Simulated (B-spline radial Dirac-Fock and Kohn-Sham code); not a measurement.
**X-ray scattering factor of Cf²⁴⁺**

System: californium as Cf²⁴⁺, configuration [Xe] 4f14 5d6.

The computed values come from a radial B-spline solver: Dirac-Fock orbitals of the configuration average with a finite nucleus. f₀ is the Fourier transform of the spherical electron density, S the Waller-Hartree incoherent function, and s = sin θ/λ.

| s (Å⁻¹) | f₀ | S |
| --- | --- | --- |
| 0 | 74.000 | 0.000 |
| 0.05 | 73.805 | 0.161 |
| 0.1 | 73.226 | 0.634 |
| 0.15 | 72.282 | 1.392 |
| 0.2 | 71.000 | 2.392 |
| 0.25 | 69.420 | 3.584 |
| 0.3 | 67.585 | 4.914 |
| 0.35 | 65.546 | 6.334 |
| 0.4 | 63.352 | 7.801 |
| 0.45 | 61.055 | 9.284 |
| 0.5 | 58.702 | 10.761 |
| 0.6 | 53.996 | 13.650 |
| 0.7 | 49.504 | 16.432 |
| 0.8 | 45.390 | 19.105 |
| 0.9 | 41.720 | 21.658 |
| 1 | 38.486 | 24.065 |
| 1.1 | 35.637 | 26.302 |
| 1.2 | 33.107 | 28.357 |
| 1.4 | 28.769 | 31.965 |
| 1.6 | 25.137 | 35.072 |
| 1.8 | 22.087 | 37.868 |
| 2 | 19.591 | 40.456 |
| 2.5 | 15.460 | 46.232 |
| 3 | 13.184 | 51.037 |
| 3.5 | 11.490 | 54.787 |
| 4 | 9.905 | 57.623 |
| 5 | 7.248 | 61.595 |
| 6 | 5.671 | 64.340 |

f₀ starts at the number of electrons, 74, and has fallen to half at s ≈ 1.05 Å⁻¹. The sum of ⟨r²⟩ over the electrons is 10.61 bohr².
